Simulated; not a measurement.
The numbers below are computed, except where a source is named.
Kinetic energies: the exact non-interacting value of the Kohn-Sham orbitals and orbital-free approximations, as 100 (|E| - |E exact|)/|E exact|, negative where the magnitude is too small. Species: Ne [Ne]; V13+ [Ne]; Rn [Rn]; Mn [Ar] 3d5 4s2; Fm32+ [Xe] 4f14. Level of theory: non-relativistic Kohn-Sham, PBE, spin-polarised, spherical densities, point nucleus (a radial shooting solver on a logarithmic mesh with Libxc functionals). Every spin shell is full or empty, so the densities are truly spherical. Functionals are evaluated on that one density, not self-consistently.

| functional | Ne | V13+ | Rn | Mn | Fm32+ |
|---|---|---|---|---|---|
| exact (hartree) | 128.563 | 871.714 | 21865.8 | 1149.84 | 30836.8 |
| Thomas-Fermi | -8.55 | -6.64 | -4.49 | -6.63 | -4.34 |
| von Weizsacker | -29.74 | -40.68 | -65.46 | -47.28 | -66.58 |
| LC94 | -0.17 | +0.59 | +0.04 | -0.02 | +0.05 |
| APBEK | -0.03 | +0.68 | +0.06 | +0.09 | +0.07 |
| revAPBEK | +0.45 | +1.03 | +0.19 | +0.36 | +0.19 |
| Thakkar | -0.21 | +0.32 | -0.78 | -0.39 | -0.80 |
| Pearson | -2.53 | -1.08 | -0.80 | -1.33 | -0.77 |
| LKT | +36.57 | +30.50 | +15.49 | +25.44 | +14.97 |
| PG1 | +30.04 | +24.93 | +12.07 | +20.28 | +11.66 |
| DePristo-Kress | -0.41 | +0.62 | -0.18 | -0.09 | -0.18 |

Run times: 5 timed runs behind this needed 0.14 to 0.48 s of wall time each (median 0.3 s), on one thread (processor not recorded).
